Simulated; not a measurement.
mer-Cr(acnac)3 (C15H24CrN3O3), relaxed as a quartet with UKS PBE-D4/def2-SVP, starting from the GFN2-xTB geometry. Force threshold 0.03 eV/Å.

Single mean-field runs in def2-SVP are fitted with def2-universal-jkfit.

Start:

Cartesian coordinates in Å:
```
Cr -0.016 0.007 -0.009
O 1.427 1.315 -0.229
C 1.384 2.577 -0.145
C 2.698 3.308 -0.342
C 0.233 3.324 0.099
C -1.049 2.788 0.282
C -2.203 3.739 0.496
N -1.289 1.501 0.277
H 2.569 4.385 -0.310
H 3.395 3.005 0.437
H 3.132 3.022 -1.298
H 0.332 4.398 0.135
H -1.873 4.773 0.499
H -2.692 3.525 1.446
H -2.939 3.609 -0.297
H -2.273 1.289 0.431
O 1.275 -1.472 -0.245
C 1.966 -2.079 0.618
C 2.914 -3.142 0.092
C 1.923 -1.848 1.990
C 1.119 -0.889 2.622
C 1.190 -0.779 4.127
N 0.314 -0.087 1.976
H 3.442 -3.645 0.895
H 2.349 -3.871 -0.486
H 3.634 -2.676 -0.578
H 2.561 -2.450 2.620
H 1.899 -1.486 4.547
H 0.208 -0.972 4.558
H 1.491 0.229 4.412
H -0.194 0.534 2.602
O -1.505 -1.250 0.171
C -2.164 -1.842 -0.734
C -3.211 -2.832 -0.259
C -2.003 -1.648 -2.101
C -1.086 -0.762 -2.688
C -1.014 -0.698 -4.195
N -0.300 0.011 -1.988
H -3.823 -3.194 -1.078
H -2.714 -3.675 0.217
H -3.845 -2.359 0.489
H -2.624 -2.229 -2.766
H -1.757 -1.340 -4.659
H -0.025 -1.012 -4.527
H -1.173 0.326 -4.534
H 0.321 0.571 -2.568
```

```json
{"step": "1", "energy (eV)": "-54924.4323", "largest force component (eV/Å)": "1.133", "SCF passes": "44"}
{"step": "2", "energy (eV)": "-54924.6993", "largest force component (eV/Å)": "0.379", "SCF passes": "25"}
{"step": "3", "energy (eV)": "-54924.7285", "largest force component (eV/Å)": "0.166", "SCF passes": "25"}
{"step": "4", "energy (eV)": "-54924.7307", "largest force component (eV/Å)": "0.141", "SCF passes": "24"}
{"step": "5", "energy (eV)": "-54924.7317", "largest force component (eV/Å)": "0.193", "SCF passes": "24"}
{"step": "6", "energy (eV)": "-54924.7345", "largest force component (eV/Å)": "0.026", "SCF passes": "23"}
```

Force components are those of the run's own axes.

End:

Cartesian coordinates in Å:
```
Cr -0.008 0.003 -0.027
O 1.430 1.321 -0.296
C 1.392 2.599 -0.147
C 2.722 3.297 -0.330
C 0.242 3.351 0.155
C -1.059 2.800 0.316
C -2.227 3.739 0.535
N -1.291 1.498 0.262
H 2.643 4.398 -0.265
H 3.436 2.937 0.440
H 3.154 3.016 -1.313
H 0.348 4.441 0.237
H -1.905 4.793 0.617
H -2.779 3.467 1.459
H -2.946 3.662 -0.308
H -2.277 1.227 0.356
O 1.277 -1.478 -0.246
C 1.968 -2.104 0.638
C 2.877 -3.180 0.086
C 1.935 -1.858 2.021
C 1.131 -0.860 2.636
C 1.188 -0.713 4.143
N 0.336 -0.056 1.952
H 3.431 -3.723 0.875
H 2.278 -3.903 -0.505
H 3.604 -2.723 -0.617
H 2.574 -2.472 2.670
H 1.909 -1.413 4.604
H 0.188 -0.905 4.587
H 1.478 0.321 4.423
H -0.182 0.615 2.531
O -1.510 -1.247 0.162
C -2.165 -1.870 -0.759
C -3.180 -2.865 -0.241
C -2.004 -1.691 -2.141
C -1.090 -0.770 -2.731
C -1.028 -0.677 -4.242
N -0.294 -0.004 -2.011
H -3.796 -3.309 -1.045
H -2.655 -3.679 0.302
H -3.841 -2.370 0.500
H -2.633 -2.288 -2.814
H -1.812 -1.285 -4.731
H -0.040 -1.031 -4.606
H -1.141 0.376 -4.574
H 0.322 0.611 -2.556
```

By distances, no bond broke or formed. The bond that changes most is O32–C33, from 1.27 to 1.29 Å (atoms count from 1).

No frequencies were taken in this run, so the end may be a saddle point.

Run time 22 s (4 threads of AMD EPYC 7R13 on a shared host and a share (37 GiB) of an NVIDIA H100 80GB HBM3), peak host memory 0.97 GiB.
